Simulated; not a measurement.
Problem. These are the eigenvalues of the occupied orbitals of an atom or ion with whole-number occupations (hartree). Calculated with a radial shooting solver on a logarithmic mesh with Libxc functionals: Dirac Kohn-Sham, PBE, spin-unpolarised, spherical densities, finite nucleus; Fermi nuclear charge, rms radius of each element as measured or else 0.836 A^(1/3) + 0.57 fm.

1s1/2: -7383.571
2s1/2: -1513.395
2p1/2: -1478.439
2p3/2: -1036.961
3s1/2: -407.1045
3p1/2: -389.1646
3p3/2: -282.1097
3d3/2: -253.2047
3d5/2: -235.3505
4s1/2: -117.2509
4p1/2: -108.2772
4p3/2: -77.60356
4d3/2: -63.48909
4d5/2: -58.63647
4f5/2: -40.13985
4f7/2: -38.70394
5s1/2: -30.89254
5p1/2: -26.81513
5p3/2: -17.92762
5d3/2: -11.94834
5d5/2: -10.70617
6s1/2: -5.80421
6p1/2: -4.29264
5f5/2: -3.61531
5f7/2: -3.34448
6p3/2: -2.36242
6d3/2: -0.62641
7s1/2: -0.48465
6d5/2: -0.46990
7p1/2: -0.18080

Which element is it, and in what charge state? The configuration may be excited. Open shells, if any, fill j = l - 1/2 first.

Solution. Z = 114, flerovium, charge 0: Fl in [Rn] 5f14 6d10 7s2 7p2. The list shows which subshells hold electrons but not how many an open one holds; the 1s level, -7383.6 hartree, gives Z - s = 121.5 by -(Z - s)^2/2, which with screening and relativity narrows Z to a few neighbours, and the depths of the outer levels then fix element, charge and occupations together.

Time and hardware: the calculation behind this took 0.29 s of wall time on one thread (processor not recorded).
